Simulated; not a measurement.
Molecular dynamics of FGeH3

input.yaml

```yaml
crystal:
  periodic: [false, false, false]
  atoms:
    - { symbol: Ge, position_ang: [-0.055843, 0.0, 0.020149] }
    - { symbol: H, position_ang: [0.020821, 0.0, 1.55384] }
    - { symbol: F, position_ang: [1.588526, 0.0, -0.56092] }
    - { symbol: H, position_ang: [-0.714651, 1.274442, -0.527434] }
    - { symbol: H, position_ang: [-0.714651, -1.274442, -0.527434] }
basis:
  gaussian: { orbitals: def2-SVP }
hamiltonian:
  xc: pbe0
md:
  timestep: 0.5
  n_steps: 150
  ensemble: nvt_langevin
  temperature: 700.0
  initial_velocities: maxwell_boltzmann
  seed: 104325
  friction: 0.01
```

Run as:

```bash
$ dft run input.yaml --threads 1 --pin off --max-ram 2048MiB --backend cpu --events-out ev --progress --plain --runs-dir out
```

It starts from a relaxed structure.

Output, in part (one step line in 3, the closing report, with atoms numbered from 0):

```
md step     0: t =     0.00 fs  T =   560.0 K  F+E_penalty+E_count = -59265.38526818 eV  E_kin = 0.361928 eV  (22 SCF iters)
md step     3: t =     1.50 fs  T =   547.7 K  F+E_penalty+E_count = -59265.33430240 eV  E_kin = 0.353984 eV  (28 SCF iters)
md step     6: t =     3.00 fs  T =   438.8 K  F+E_penalty+E_count = -59265.22526408 eV  E_kin = 0.283571 eV  (27 SCF iters)
md step     9: t =     4.50 fs  T =   424.3 K  F+E_penalty+E_count = -59265.15459532 eV  E_kin = 0.274231 eV  (28 SCF iters)
md step    12: t =     6.00 fs  T =   458.5 K  F+E_penalty+E_count = -59265.18539566 eV  E_kin = 0.296302 eV  (27 SCF iters)
md step    15: t =     7.50 fs  T =   604.2 K  F+E_penalty+E_count = -59265.23857605 eV  E_kin = 0.390492 eV  (27 SCF iters)
md step    18: t =     9.00 fs  T =   537.0 K  F+E_penalty+E_count = -59265.19943070 eV  E_kin = 0.347075 eV  (26 SCF iters)
md step    21: t =    10.50 fs  T =   203.1 K  F+E_penalty+E_count = -59265.07944060 eV  E_kin = 0.131258 eV  (27 SCF iters)
md step    24: t =    12.00 fs  T =   167.4 K  F+E_penalty+E_count = -59265.01631143 eV  E_kin = 0.108162 eV  (21 SCF iters)
md step    27: t =    13.50 fs  T =   300.7 K  F+E_penalty+E_count = -59265.08340325 eV  E_kin = 0.194352 eV  (26 SCF iters)
md step    30: t =    15.00 fs  T =   485.0 K  F+E_penalty+E_count = -59265.19189812 eV  E_kin = 0.313474 eV  (26 SCF iters)
md step    33: t =    16.50 fs  T =   586.7 K  F+E_penalty+E_count = -59265.24083334 eV  E_kin = 0.379165 eV  (27 SCF iters)
md step    36: t =    18.00 fs  T =   496.3 K  F+E_penalty+E_count = -59265.19857701 eV  E_kin = 0.320751 eV  (27 SCF iters)
md step    39: t =    19.50 fs  T =   452.6 K  F+E_penalty+E_count = -59265.17124159 eV  E_kin = 0.292503 eV  (28 SCF iters)
md step    42: t =    21.00 fs  T =   543.2 K  F+E_penalty+E_count = -59265.21455859 eV  E_kin = 0.351067 eV  (28 SCF iters)
md step    45: t =    22.50 fs  T =   637.7 K  F+E_penalty+E_count = -59265.29003656 eV  E_kin = 0.412163 eV  (27 SCF iters)
md step    48: t =    24.00 fs  T =   617.5 K  F+E_penalty+E_count = -59265.31813836 eV  E_kin = 0.399092 eV  (27 SCF iters)
md step    51: t =    25.50 fs  T =   438.4 K  F+E_penalty+E_count = -59265.25006567 eV  E_kin = 0.283330 eV  (23 SCF iters)
md step    54: t =    27.00 fs  T =   248.3 K  F+E_penalty+E_count = -59265.14386660 eV  E_kin = 0.160465 eV  (28 SCF iters)
md step    57: t =    28.50 fs  T =   235.6 K  F+E_penalty+E_count = -59265.10276159 eV  E_kin = 0.152268 eV  (22 SCF iters)
md step    60: t =    30.00 fs  T =   351.9 K  F+E_penalty+E_count = -59265.16143344 eV  E_kin = 0.227444 eV  (28 SCF iters)
md step    63: t =    31.50 fs  T =   421.4 K  F+E_penalty+E_count = -59265.21359681 eV  E_kin = 0.272340 eV  (27 SCF iters)
md step    66: t =    33.00 fs  T =   365.5 K  F+E_penalty+E_count = -59265.18406556 eV  E_kin = 0.236191 eV  (27 SCF iters)
md step    69: t =    34.50 fs  T =   286.6 K  F+E_penalty+E_count = -59265.12832433 eV  E_kin = 0.185237 eV  (23 SCF iters)
md step    72: t =    36.00 fs  T =   252.8 K  F+E_penalty+E_count = -59265.11954272 eV  E_kin = 0.163383 eV  (28 SCF iters)
md step    75: t =    37.50 fs  T =   303.0 K  F+E_penalty+E_count = -59265.14948721 eV  E_kin = 0.195840 eV  (28 SCF iters)
md step    78: t =    39.00 fs  T =   293.2 K  F+E_penalty+E_count = -59265.19803373 eV  E_kin = 0.189471 eV  (27 SCF iters)
md step    81: t =    40.50 fs  T =   270.5 K  F+E_penalty+E_count = -59265.22453068 eV  E_kin = 0.174794 eV  (28 SCF iters)
md step    84: t =    42.00 fs  T =   257.6 K  F+E_penalty+E_count = -59265.20790784 eV  E_kin = 0.166515 eV  (28 SCF iters)
md step    87: t =    43.50 fs  T =   271.7 K  F+E_penalty+E_count = -59265.17752950 eV  E_kin = 0.175592 eV  (28 SCF iters)
md step    90: t =    45.00 fs  T =   296.8 K  F+E_penalty+E_count = -59265.20942876 eV  E_kin = 0.191829 eV  (27 SCF iters)
md step    93: t =    46.50 fs  T =   384.4 K  F+E_penalty+E_count = -59265.27225383 eV  E_kin = 0.248448 eV  (27 SCF iters)
md step    96: t =    48.00 fs  T =   477.3 K  F+E_penalty+E_count = -59265.28604847 eV  E_kin = 0.308506 eV  (28 SCF iters)
md step    99: t =    49.50 fs  T =   321.3 K  F+E_penalty+E_count = -59265.23981018 eV  E_kin = 0.207674 eV  (28 SCF iters)
md step   102: t =    51.00 fs  T =   307.2 K  F+E_penalty+E_count = -59265.21813046 eV  E_kin = 0.198567 eV  (27 SCF iters)
md step   105: t =    52.50 fs  T =   404.8 K  F+E_penalty+E_count = -59265.25361588 eV  E_kin = 0.261623 eV  (27 SCF iters)
md step   108: t =    54.00 fs  T =   480.3 K  F+E_penalty+E_count = -59265.29900461 eV  E_kin = 0.310420 eV  (27 SCF iters)
md step   111: t =    55.50 fs  T =   512.8 K  F+E_penalty+E_count = -59265.29513525 eV  E_kin = 0.331413 eV  (27 SCF iters)
md step   114: t =    57.00 fs  T =   412.7 K  F+E_penalty+E_count = -59265.22901898 eV  E_kin = 0.266751 eV  (27 SCF iters)
md step   117: t =    58.50 fs  T =   240.2 K  F+E_penalty+E_count = -59265.13837414 eV  E_kin = 0.155271 eV  (27 SCF iters)
md step   120: t =    60.00 fs  T =   250.2 K  F+E_penalty+E_count = -59265.12559469 eV  E_kin = 0.161692 eV  (23 SCF iters)
md step   123: t =    61.50 fs  T =   382.5 K  F+E_penalty+E_count = -59265.20396300 eV  E_kin = 0.247197 eV  (27 SCF iters)
md step   126: t =    63.00 fs  T =   384.6 K  F+E_penalty+E_count = -59265.22448601 eV  E_kin = 0.248591 eV  (27 SCF iters)
md step   129: t =    64.50 fs  T =   217.5 K  F+E_penalty+E_count = -59265.14598398 eV  E_kin = 0.140555 eV  (27 SCF iters)
md step   132: t =    66.00 fs  T =   183.6 K  F+E_penalty+E_count = -59265.09156033 eV  E_kin = 0.118665 eV  (22 SCF iters)
md step   135: t =    67.50 fs  T =   227.4 K  F+E_penalty+E_count = -59265.13897735 eV  E_kin = 0.146985 eV  (28 SCF iters)
md step   138: t =    69.00 fs  T =   403.3 K  F+E_penalty+E_count = -59265.25426810 eV  E_kin = 0.260656 eV  (22 SCF iters)
md step   141: t =    70.50 fs  T =   510.8 K  F+E_penalty+E_count = -59265.33775055 eV  E_kin = 0.330133 eV  (27 SCF iters)
md step   144: t =    72.00 fs  T =   500.4 K  F+E_penalty+E_count = -59265.31814277 eV  E_kin = 0.323433 eV  (26 SCF iters)
md step   147: t =    73.50 fs  T =   435.7 K  F+E_penalty+E_count = -59265.22758707 eV  E_kin = 0.281568 eV  (28 SCF iters)
md step   150: t =    75.00 fs  T =   524.0 K  F+E_penalty+E_count = -59265.23150385 eV  E_kin = 0.338650 eV  (22 SCF iters)
Total energy: -59265.23152462 eV, -2177.9570871130 hartree
Atom 0 at    -0.022910    -0.085562     0.001064 Å, force    -0.005092     0.184259    -2.763965 eV/Å
Atom 1 at     0.069631    -0.027056     1.425114 Å, force     0.058702     0.266785     2.365191 eV/Å
Atom 2 at     1.614067     0.093755    -0.600333 Å, force    -0.127022     0.047181     0.081597 eV/Å
Atom 3 at    -0.831910     1.085698    -0.684066 Å, force     0.259377    -0.603506     0.391935 eV/Å
Atom 4 at    -0.426671    -1.500863    -0.446756 Å, force    -0.185964     0.105281    -0.074758 eV/Å
Dipole moment:    -0.435946    -0.033531     0.197189 e Å
```

All steps were run. The mean temperature of the second half is 50 % below the set value. A run of 0.075 ps of so small a system gives no equilibrium averages.

The same pairs are bonded in the first frame and the last. Pairs count as bonded within 1.25 times the sum of covalent radii (0.12 Å more for H–H).

Last frame:

```xyz
5
Properties=species:S:1:pos:R:3
Ge -0.023 -0.086 0.001
H 0.070 -0.027 1.425
F 1.614 0.094 -0.600
H -0.832 1.086 -0.684
H -0.427 -1.501 -0.447
```

Run time: 3.3 min on 1 thread of Arm Neoverse V2, with other jobs on the host, peak memory 0.11 GiB.
